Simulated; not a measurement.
Program: an electronic-structure code.

input.yaml

```yaml
accuracy: low
crystal:
  lattice:
    - [8.548968, 0.0, 0.0]
    - [0.0, 8.548968, 0.0]
    - [0.0, 0.0, 8.548968]
  atoms:
    - { symbol: S, position: [0.56868753, 0.7747944, 0.31917745] }
    - { symbol: C, position: [0.62997141, 0.62468222, 0.23260152] }
    - { symbol: S, position: [0.70998711, 0.48242096, 0.15318473] }
    - { symbol: S, position: [0.46635485, 1.02683735, 0.96534128] }
    - { symbol: C, position: [0.5509718, 0.92242164, 0.84463549] }
    - { symbol: S, position: [0.63373717, 0.83793331, 0.71249051] }
    - { symbol: C, position: [0.98120351, 0.10981124, 0.48817762] }
    - { symbol: C, position: [1.01851224, 0.14678185, 0.31499919] }
    - { symbol: H, position: [0.98611276, 0.22173835, 0.55673602] }
    - { symbol: H, position: [0.85754993, 0.06382715, 0.49608866] }
    - { symbol: H, position: [1.064891, 0.03145193, 0.54213643] }
    - { symbol: H, position: [1.05013956, 0.04051119, 0.25087133] }
    - { symbol: H, position: [0.91472867, 0.18362619, 0.25981308] }
    - { symbol: H, position: [1.09602631, 0.24594634, 0.30582477] }
    - { symbol: C, position: [0.21743394, 0.51572685, 0.77960185] }
    - { symbol: C, position: [0.17068993, 0.61465556, 0.92582046] }
    - { symbol: H, position: [0.12757253, 0.55727685, 0.68893936] }
    - { symbol: H, position: [0.33310715, 0.55545565, 0.74225062] }
    - { symbol: H, position: [0.21502452, 0.37756818, 0.79461397] }
    - { symbol: H, position: [0.25648041, 0.60431227, 1.01929224] }
    - { symbol: H, position: [0.18117902, 0.73625953, 0.89698649] }
    - { symbol: H, position: [0.05858152, 0.57826962, 0.98713969] }
    - { symbol: C, position: [1.00246646, 0.1458981, 0.89466443] }
    - { symbol: C, position: [0.84230809, 0.22116055, 0.88332624] }
    - { symbol: H, position: [1.06667482, 0.1797175, 1.00495471] }
    - { symbol: H, position: [1.00499059, 0.01990382, 0.9036666] }
    - { symbol: H, position: [1.06923058, 0.18864494, 0.79325357] }
    - { symbol: H, position: [0.77289525, 0.17750981, 0.77913068] }
    - { symbol: H, position: [0.77340605, 0.18130586, 0.98434736] }
    - { symbol: H, position: [0.83625011, 0.34607865, 0.88474499] }
    - { symbol: C, position: [0.54454642, 0.28701831, 0.60963827] }
    - { symbol: C, position: [0.40402274, 0.24368931, 0.51959692] }
    - { symbol: H, position: [0.6425215, 0.21401267, 0.60414934] }
    - { symbol: H, position: [0.5957443, 0.39681013, 0.59277268] }
    - { symbol: H, position: [0.53117266, 0.28226687, 0.73226271] }
    - { symbol: H, position: [0.29547947, 0.28979008, 0.55107571] }
    - { symbol: H, position: [0.41971979, 0.28519168, 0.40739144] }
    - { symbol: H, position: [0.38186256, 0.10314432, 0.49844114] }
basis:
  ecutwfc: 420.0
kpoints:
  mp_grid: { grid: [1, 1, 1] }
hamiltonian:
  xc: pbe
  dispersion: d3bj
scf:
  occupations: { method: fermi_dirac, width: 0.02 }
  lower_state_search: "off"
  max_iter: 59
md:
  timestep: 0.5
  n_steps: 25
  ensemble: berendsen
  temperature: 350.0
  initial_velocities: maxwell_boltzmann
  seed: 912834
  friction: 0.005
```

Launched with:

```bash
$ dft run input.yaml --threads 1 --pin off --max-ram 3072MiB --backend cpu --events-out ev --progress --plain --runs-dir out
```

**Question.** What does the program answer?

**Answer.** The input was rejected before any iteration.

```
Error: YAML parse error: error: line 60 column 13: unknown variant `berendsen`, expected one of nve, nve_milne, nvt_langevin, nvt_nose_hoover, npt_langevin
  --> <input>:60:13
   |
58 |   timestep: 0.5
59 |   n_steps: 25
60 |   ensemble: berendsen
   |             ^ unknown variant `berendsen`, expected one of nve, nve_milne, nvt_langevin, nvt_nose_hoover, npt_langevin
61 |   temperature: 350.0
62 |   initial_velocities: maxwell_boltzmann
```

Timing: the PBE-D3(BJ) dynamics run behind this (38 atoms in its input) lasted 0.02 s of wall time on one thread of Intel Xeon 6975P-C (Granite Rapids). The host was shared, and the program was a development build.
